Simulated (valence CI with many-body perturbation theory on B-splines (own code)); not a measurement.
## Which ion has this spectrum?

A relativistic CI+MBPT calculation for an atom or ion with 15 electrons gives these levels (× 10³ cm⁻¹):

```csv
J,Parity,E,g
3/2,odd,0.00,1.30
3/2,even,3349.7,0.76
5/2,even,8694.1,1.17
3/2,odd,29388,1.43
5/2,odd,29516,1.16
1/2,odd,29757,0.61
5/2,even,32151,1.41
3/2,even,32489,1.11
1/2,even,32582,1.73
5/2,even,32639,0.94
1/2,even,32719,0.37
3/2,even,32724,0.89
7/2,even,32786,0.97
5/2,even,33318,1.11
```

The energies are calculated, and their last digits are not significant.

Problem. Which is it?
A. Lv101+
B. Mc100+
C. Fl99+
D. Nh98+

Solution. A. Lv101+, ground level (3s^2 3p1/2^2 3p3/2) J=3/2.

The run behind this needed 2.7 min of wall time on one thread of Arm Neoverse V2. The host was shared with other jobs, which can slow a run.
